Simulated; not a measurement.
Several settings on one geometry of Ru3(CO)12 D3h (Ru3C12O12) (that of the charge 0 singlet, PBE-D4/def2-SVP). The program on 2 threads of AMD EPYC 7R13 on a shared host and a share (18 GiB) of an NVIDIA H100 80GB HBM3; times are rough.

```tsv
atom	x (Å)	y (Å)	z (Å)
Ru1	-0.007	0.828	1.444
C2	-1.822	1.396	1.058
O3	-2.899	1.812	0.966
C4	-0.540	0.198	3.156
O5	-0.859	-0.162	4.210
C6	0.515	2.626	1.769
O7	0.828	3.719	1.992
C8	1.809	0.216	1.755
O9	2.884	-0.067	2.077
Ru10	0.512	0.757	-1.391
C11	1.131	2.542	-1.598
O12	1.511	3.626	-1.749
C13	0.617	0.039	-3.148
O14	0.691	-0.376	-4.227
C15	-1.317	1.327	-1.704
O16	-2.352	1.737	-2.021
C17	2.315	0.148	-1.006
O18	3.432	-0.141	-0.910
Ru19	-0.506	-1.585	-0.053
C20	-1.133	-2.667	1.379
O21	-1.518	-3.346	2.235
C22	1.323	-2.133	0.297
O23	2.359	-2.609	0.500
C24	-0.591	-2.740	-1.560
O25	-0.652	-3.463	-2.463
C26	-2.308	-0.954	-0.400
O27	-3.425	-0.731	-0.611
```

Totals from different functionals, basis sets or treatments of relativity can't be compared as stabilities.

In the def2 sets Ru takes a core potential; there is no spin–orbit coupling. Correlated methods freeze 24 core orbitals; core or outer-core shells of Ru are correlated, in sets that lack core-valence functions.

The spins typed aren't always the lowest for that charge.

Q: Give the basis size and estimate the energy, ⟨S²⟩, dipole and time of these runs.

```tsv
run	method	charge	state	further keys
1	UKS PBE0-DH/def2-mTZVPP	0	triplet	fitting: {mean_field: def2-universal-jkfit}; final_grid: {core_spheres: 8, valence_spheres: 7, degree: 23}; point_charges: [{charge: -1.00, position_ang: [7.854, -0.619, 0.779]}]; forces asked
2	RKS r2SCAN50-D3(BJ)/def2-TZVP	0	singlet	fitting: {mean_field: def2-universal-jkfit}; scf: {lower_state_search: off}; forces asked
3	UKS B97M-V/def2-TZVP	0	singlet	fitting: {mean_field: def2-universal-jkfit}; pseudopotentials: {relativity: none}; scf: {lower_state_search: off}; forces asked
```

A: 
| run | functions | energy (Eh) | ⟨S²⟩ | dipole (D) | wall time |
| --- | --- | --- | --- | --- | --- |
| 1 | 615 | -1643.5960 | 2.04 | 3.82 | 2.1 min |
| 2 | 864 | -1644.2725 | – | 0.00 | 21 s |
| 3 | 864 | -1645.4318 | 0.00 | 0.00 | 28 s |
